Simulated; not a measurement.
Input (RPA@PBE/def2-TZVPP):

Input:
```yaml
crystal:
  periodic: [false, false, false]
  atoms:
    - {symbol: Sn, position_ang: [0.00062971, 0.00084951, 0.36831415]}
    - {symbol: F, position_ang: [1.47719731, -0.88396890, -0.68255558]}
    - {symbol: F, position_ang: [0.02382513, 1.71992043, -0.68607658]}
    - {symbol: F, position_ang: [-1.50452083, -0.84067105, -0.67755757]}
basis:
  gaussian:
    orbitals: def2-TZVPP
hamiltonian:
  xc: pbe
total_charge: -1
magnetization: {spin_polarized: false}
correlation: {method: rpa, electrons: outside_noble_gas}
```

End of the output:

```
integrals: 0.13 GiB planned
1097 factors; integrals over basis functions are off by at most 9.0e-4 eV
mean field: 0.71 GiB planned
mean field evaluation 1: about -13983.7076 eV, gradient 1.5e1 eV
mean field evaluation 2: about -13983.7040 eV, gradient 1.5e1 eV
mean field evaluation 4: about -13984.0146 eV, gradient 1.5e0 eV
mean field evaluation 8: about -13984.0173 eV, gradient 2.0e-2 eV
mean field evaluation 16: about -13984.0173 eV, gradient 8.8e-6 eV
mean field -13984.01732141 eV, -513.9031578545 hartree, gradient 8.8e-6 eV, S^2 0.000000; 0 other end points of the search recorded, 0 dependent functions left out
12 core orbitals not correlated, not the lowest: weight in the atoms' cores, before any rotation towards them, 0.766 or more for the frozen orbitals, at most 0.231 for the correlated occupied ones
reference -13929.98026125 eV, -511.9173325211 hartree; 13, 13 occupied and 118, 118 virtual orbitals, 1097 factors
Total energy: -13965.28237629 eV, -513.2146613202 hartree
```
